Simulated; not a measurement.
Coulomb parameter of the 5f shell of neutral californium in the model configuration [Rn] 5f9 6d1 7s2, as a second difference U = [E(n + 0.25) + E(n - 0.25) - 2 E(n)] / (0.25)^2 with all orbitals relaxed. "Bare": the charge of the atom changes with n. "Screened": the 6d shell takes up the change at fixed total charge, which measures U(5f,5f) + U(6d,6d) - 2 U(5f,6d). Method: Dirac Kohn-Sham, PBE, spin-unpolarised, spherical densities, point nucleus; open shells are shared between the two j in proportion to 2j + 1; computed with a radial shooting solver on a logarithmic mesh with Libxc functionals. Estimate both.

Answer. U(bare) = 10.640 eV, U(screened by 6d) = 3.163 eV, against the Slater integral F0(5f,5f) = 21.343 eV with frozen orbitals. The step up makes a negative ion, whose loosely bound charge lowers the bare value.

Timing: 5 timed runs behind this needed 0.21 to 0.26 s of wall time each (median 0.22 s), on one thread of AMD EPYC 7R43. The hosts were shared, so the times are rough.
